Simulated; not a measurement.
Species: Ni. Configuration: [Ar] 3d8 4s2. All-electron calculation, non-relativistic Kohn-Sham, PBE, spin-polarised, spherical densities, point nucleus; open shells are filled with parallel spins first. Program: a radial shooting solver on a logarithmic mesh with Libxc functionals.

Normalised radial functions P(r) = r R(r), r in bohr:

r,3s down,3d up,4s up
0.006154,0.1746,0.0000,0.0431
0.009254,0.2394,0.0002,0.0592
0.01392,0.3121,0.0005,0.0771
0.02093,0.3739,0.0017,0.0924
0.03172,0.3841,0.0053,0.0948
0.04771,0.2781,0.0158,0.0683
0.07174,0.0009,0.0438,-0.0006
0.1079,-0.4056,0.1119,-0.1010
0.1635,-0.6841,0.2578,-0.1673
0.2459,-0.4096,0.4984,-0.0915
0.3698,0.4645,0.7888,0.1303
0.5562,1.2206,0.9808,0.2769
0.8431,1.1093,0.9219,0.0896
1.268,0.4953,0.6609,-0.3237
1.907,0.1036,0.3659,-0.6165
2.867,0.0081,0.1514,-0.5876
4.346,0.0001,0.0399,-0.3243
6.536,0.0000,0.0057,-0.0989
9.829,0.0000,0.0003,-0.0131

3s down: eigenvalue -106.80 eV, 2 radial nodes at r = 0.0718, 0.304 bohr, <r> = 0.751 bohr, 90 % of the charge inside 1.13 bohr. 3d up: eigenvalue -10.116 eV, 0 radial nodes, <r> = 0.989 bohr, 90 % of the charge inside 1.73 bohr. 4s up: eigenvalue -5.682 eV, 3 radial nodes at r = 0.0715, 0.296, 0.929 bohr, <r> = 2.82 bohr, 90 % of the charge inside 4.34 bohr.

Cost: the run behind this needed 0.19 s of wall time on one thread (processor not recorded).
